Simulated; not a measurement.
Ni0.5+, configuration [Ar] 3d6.5 4s2 4p1 (fractional occupations, a model configuration). Calculated with a radial shooting solver on a logarithmic mesh with Libxc functionals: scalar-relativistic Kohn-Sham, LDA (Slater exchange, Perdew-Wang correlation), spin-unpolarised, spherical densities, finite nucleus; Fermi nuclear charge, rms radius 3.7757 fm.

Unscreened Slater integrals over Kohn-Sham orbitals (eV).

integral,value
"F0(4p,4p)",8.0758
"F2(4p,4p)",4.1713
"F0(4p,4s)",8.9780
"G1(4p,4s)",5.7223
"F0(4p,3d)",10.575
"F2(4p,3d)",2.0884
"G1(4p,3d)",0.81464
"G3(4p,3d)",0.68721
"F0(4p,3p)",10.692
"F2(4p,3p)",1.7428
"G0(4p,3p)",0.41420
"G2(4p,3p)",0.47128
"F0(4s,4s)",10.312
"F0(4s,3d)",13.122
"G2(4s,3d)",1.3956
"F0(4s,3p)",13.331
"G1(4s,3p)",0.81126
"F0(3d,3d)",28.125
"F2(3d,3d)",13.037
"F4(3d,3d)",8.1162
"F0(3d,3p)",29.874
"F2(3d,3p)",14.125
"G1(3d,3p)",17.415
"G3(3d,3p)",10.596
"F0(3p,3p)",32.076
"F2(3p,3p)",16.023

Derived for the open shells (J is the average intra-shell exchange parameter used in DFT+U). 3d: Racah B = F2/49 - 5 F4/441 = 0.1740 eV, C = 35 F4/441 = 0.6441 eV, C/B = 3.70, F4/F2 = 0.623, J = (F2 + F4)/14 = 1.511 eV. 4p: J = F2/5 = 0.8343 eV.

Timing: the calculation behind this took 0.06 s of wall time on one thread (processor not recorded).
